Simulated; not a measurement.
Spin states of BH2 (charge -1) ([BH2-]). Each multiplicity (1, 3) was relaxed separately from this start (or a copy with other small noise):

```xyz
3

B     -0.0141     0.4555     0.0017
H     -0.9632    -0.2537    -0.0021
H      0.9773    -0.2018     0.0004
```

Charge -1. Energies are electronic, without zero-point terms. Only these multiplicities were tried. The multiplicity alone is fixed; the spatial state is the one that the search reached.

Results with PBE/def2-TZVPD (unrestricted):

```tsv
state	ΔE (kcal/mol)	<S²>	point group	bonding	Hessian
broken-symmetry M_S = 0 state	1.4	0.60	C2v	same bonds	minimum
triplet	0.0	2.00	C2v	same bonds	minimum
```

- broken-symmetry M_S = 0 state: Bond lengths (Å): B1–H2 1.240, B1–H3 1.240; angles (°): H2–B1–H3 109.4.
- triplet: Bonds (Å): B1–H2 1.214, B1–H3 1.214; angles (°): H2–B1–H3 129.8.

broken-symmetry M_S = 0 state: With <S²> = 0.60, this M_S = 0 solution mixes singlet and triplet and is not a pure singlet.
